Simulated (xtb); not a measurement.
xtb input (GFN2-xTB):

```bash
xtb mol.xyz --gfn 2 --ohess tight --chrg 0 --uhf 1
```
mol.xyz:
```
8

Cl     1.83971467    -0.74795959     0.00678943
C      0.21748090    -0.14560149     0.00873416
C     -0.97614697    -0.85855954    -0.04387721
C     -1.95667183     0.01043907     0.01253738
O     -1.48457367     1.23088041    -0.00646842
C     -0.12877295     1.19373346    -0.00279987
H     -3.05179071    -0.12015117    -0.06629354
H      0.44942699     2.11738269     0.03180961
```

Output:

```
           -------------------------------------------------
          |                Calculation Setup                |
           -------------------------------------------------

           -------------------------------------------------
          |                 G F N 2 - x T B                 |
           -------------------------------------------------

        Reference                      10.1021/acs.jctc.8b01176
      * Hamiltonian:
        H0-scaling (s, p, d)           1.850000    2.230000    2.230000
        zeta-weighting                 0.500000
      * Dispersion:
        s8                             2.700000
        a1                             0.520000
        a2                             5.000000
        s9                             5.000000
      * Repulsion:
        kExp                           1.500000    1.000000
        rExp                           1.000000
      * Coulomb:
        alpha                          2.000000
        third order                    shell-resolved
        anisotropic                    true
        a3                             3.000000
        a5                             4.000000
        cn-shift                       1.200000
        cn-exp                         4.000000
        max-rad                        5.000000

          ...................................................
          :                      SETUP                      :
          :.................................................:
          :  # basis functions                  32          :
          :  # atomic orbitals                  31          :
          :  # shells                           15          :
          :  # electrons                        31          :
          :  max. iterations                   250          :
          :  Hamiltonian                  GFN2-xTB          :
          :  restarted?                      false          :
          :  GBSA solvation                  false          :
          :  PC potential                    false          :
          :  electronic temp.          300.0000000     K    :
          :  accuracy                    1.0000000          :
          :  -> integral cutoff          0.2500000E+02      :
          :  -> integral neglect         0.1000000E-07      :
          :  -> SCF convergence          0.1000000E-05 Eh   :
          :  -> wf. convergence          0.1000000E-03 e    :
          :  Broyden damping             0.4000000          :
          :  net charge                          0          :
          :  unpaired electrons                  1          :
          ...................................................

 iter      E             dE          RMSdq      gap      omega  full diag
   1    -18.2427954 -0.182428E+02  0.558E+00    4.22       0.0  T
   2    -18.2497049 -0.690950E-02  0.342E+00    3.69       1.0  T
   3    -18.2400154  0.968945E-02  0.126E+00    4.42       1.0  T
   4    -18.2518538 -0.118384E-01  0.247E-01    3.83       1.0  T
   5    -18.2520791 -0.225335E-03  0.134E-01    3.91       1.0  T
   6    -18.2521313 -0.521617E-04  0.822E-02    3.90       1.0  T
[...]

 * 7 selected distances
Molecule has the following symmetry elements: (sigma)
It seems to be the Cs point group

     #   Z          #   Z                                           value/Å
     1  17 Cl       2   6 C                                       1.7007769 (max)
     3   6 C        4   6 C                                       1.3503456
     4   6 C        5   8 O                                       1.3501967
     2   6 C        6   6 C                                       1.3703929
     5   8 O        6   6 C                                       1.3452196
     4   6 C        7   1 H                                       1.0698777 (min)
     6   6 C        8   1 H                                       1.0711386

 * 4 distinct bonds (by element types)

   Z      Z             #   av. dist./Å        max./Å        min./Å
   1 H    6 C           2     1.0705082     1.0711386     1.0698777
   6 C    6 C           2     1.3603692     1.3703929     1.3503456
   6 C    8 O           2     1.3477081     1.3501967     1.3452196
   6 C   17 Cl          1     1.7007769     1.7007769     1.7007769

           -------------------------------------------------
          |               Frequency Printout                |
           -------------------------------------------------
 projected vibrational frequencies (cm⁻¹)
eigval :       -0.00    -0.00    -0.00    -0.00     0.00     0.00
eigval :      243.56   275.90   458.91   538.97   581.55   699.68
eigval :      760.66   815.76   898.87  1024.82  1119.30  1171.91
eigval :     1195.67  1311.86  1439.03  1529.46  3175.50  3192.28
 reduced masses (amu)
   1: 13.34   2: 14.62   3: 23.02   4: 25.45   5: 29.94   6: 14.26   7: 14.66   8: 16.38
   9: 26.25  10: 12.02  11: 12.44  12:  2.87  13:  2.83  14: 12.60  15: 12.41  16:  6.76
  17:  2.66  18: 12.03  19: 11.74  20: 11.34  21: 11.39  22: 11.75  23:  1.87  24:  1.90
 IR intensities (km·mol⁻¹)
   1:  0.22   2:  0.02   3:  0.04   4:  0.08   5:  0.26   6:  0.22   7:  0.03   8:  0.19
   9:  3.02  10:  1.51  11:  2.26  12: 14.63  13: 16.69  14: 19.36  15: 16.69  16: 38.69
  17:  5.31  18: 14.39  19: 68.26  20:  1.13  21: 18.68  22: 11.11  23:  4.11  24:  0.13
 Raman intensities (Ä⁴*amu⁻¹)
   1:  0.00   2:  0.00   3:  0.00   4:  0.00   5:  0.00   6:  0.00   7:  0.00   8:  0.00
   9:  0.00  10:  0.00  11:  0.00  12:  0.00  13:  0.00  14:  0.00  15:  0.00  16:  0.00
  17:  0.00  18:  0.00  19:  0.00  20:  0.00  21:  0.00  22:  0.00  23:  0.00  24:  0.00
 output can be read by thermo (or use thermo option).
 writing <g98.out> molden fake output.
 recommended (thermochemical) frequency scaling factor: 1.0
           -------------------------------------------------
          |             Thermodynamic Functions             |
           -------------------------------------------------

cs  symmetry found (for desy threshold:  0.10E+00) used in thermo

          ...................................................
          :                      SETUP                      :
          :.................................................:
          :  # frequencies                          18      :
          :  # imaginary freq.                       0      :
          :  linear?                             false      :
          :  only rotor calc.                    false      :
          :  symmetry                               cs      :
          :  rotational number                       1      :
          :  scaling factor                  1.0000000      :
          :  rotor cutoff                   50.0000000 cm⁻¹ :
          :  imag. cutoff                  -20.0000000 cm⁻¹ :
          :.................................................:

    mode    ω/cm⁻¹     T·S(HO)/kcal·mol⁻¹    T·S(FR)/kcal·mol⁻¹   T·S(vib)
   ------------------------------------------------------------------------
       1    243.56    -0.52973 ( 99.82%)    -0.58740 (  0.18%)    -0.52983
       2    275.90    -0.46481 ( 99.89%)    -0.55048 (  0.11%)    -0.46490
   ------------------------------------------------------------------------

   temp. (K)  partition function   enthalpy   heat capacity  entropy
                                   cal/mol     cal/K/mol   cal/K/mol   J/K/mol
Note: The following floating-point exceptions are signalling: IEEE_UNDERFLOW_FLAG IEEE_DENORMAL
normal termination of xtb
 298.15  VIB   2.85                 1264.813     11.089      6.322
         ROT  0.145E+06              888.752      2.981     26.592
         INT  0.411E+06             2153.565     14.070     32.914
         TR   0.990E+27             1481.254      4.968     39.745
         TOT                        3634.8190    19.0380    72.6585   304.0030

       T/K    H(0)-H(T)+PV         H(T)/Eh          T*S/Eh         G(T)/Eh
   ------------------------------------------------------------------------
    298.15    0.579245E-02    0.523438E-01    0.345224E-01    0.178214E-01
   ------------------------------------------------------------------------

         :::::::::::::::::::::::::::::::::::::::::::::::::::::
         ::                  THERMODYNAMIC                  ::
         :::::::::::::::::::::::::::::::::::::::::::::::::::::
         :: total free energy         -18.051605682926 Eh   ::
         ::.................................................::
         :: total energy              -18.069427122719 Eh   ::
         :: zero point energy           0.046551371130 Eh   ::
         :: G(RRHO) w/o ZPVE           -0.028729931337 Eh   ::
         :: G(RRHO) contrib.            0.017821439793 Eh   ::
         :::::::::::::::::::::::::::::::::::::::::::::::::::::

optimized geometry written to: xtbopt.xyz

           -------------------------------------------------
          | TOTAL ENERGY              -18.069427122719 Eh   |
          | TOTAL ENTHALPY            -18.017083298751 Eh   |
          | TOTAL FREE ENERGY         -18.051605682926 Eh   |
          | GRADIENT NORM               0.000322440334 Eh/α |
          | HOMO-LUMO GAP               3.832779181550 eV   |
           -------------------------------------------------

------------------------------------------------------------------------
------------------------------------------------------------------------
 total:
 SCF:
 ANC optimizer:
 analytical hessian:
```
